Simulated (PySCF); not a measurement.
Al(Cl)2(Me)(NH3) (CH6AlCl2N), SMILES N.[Cl][Al]([CH3])[Cl] (of its parts, which are bonded in the computed structure), neutral, multiplicity 1. Atoms are numbered in the order given.

```xyz
11

Al     0.1333    -0.3042     0.0000
Cl     0.2914     0.8571     1.7979
Cl     0.2914     0.8571    -1.7979
C      0.8771    -2.1025     0.0000
H      1.9789    -2.0649     0.0000
H      0.5789    -2.6773    -0.8929
H      0.5789    -2.6773     0.8929
N     -1.8960    -0.5122     0.0000
H     -2.2720    -0.0439    -0.8273
H     -2.2720    -0.0439     0.8273
H     -2.2244    -1.4788     0.0000
```

Coordinates come from a PBE0-D3(BJ)/def2-SVP optimisation. The structure was generated by enumeration; whether it is a known compound was not checked.

Calculation: B3LYP/pcSseg-1 run with PySCF.

GIAO shieldings, no solvent; atoms alike by connectivity are averaged. δ = σ(ref) − σ: ³⁵Cl against HCl (σ = 933.3 ppm); ¹³C against TMS (σ = 181.3 ppm); ¹H against TMS (σ = 31.68 ppm); ¹⁵N against NH3 (σ = 265.5 ppm), references at their B3LYP-D3(BJ)/def2-TZVP geometries, non-relativistic (without spin–orbit terms, shifts of atoms bonded to Cl or Br come out too high).

Computed chemical shifts:
| nucleus | atoms | count | δ (ppm) |
|---|---|---|---|
| ³⁵Cl | Cl2, Cl3 | 2 | -6.4 |
| ¹³C | C4 | 1 | -8.9 |
| ¹H | H9, H10, H11 | 3 | 2.42 |
| ¹H | H5, H6, H7 | 3 | -0.29 |
| ¹⁵N | N8 | 1 | 50.1 |
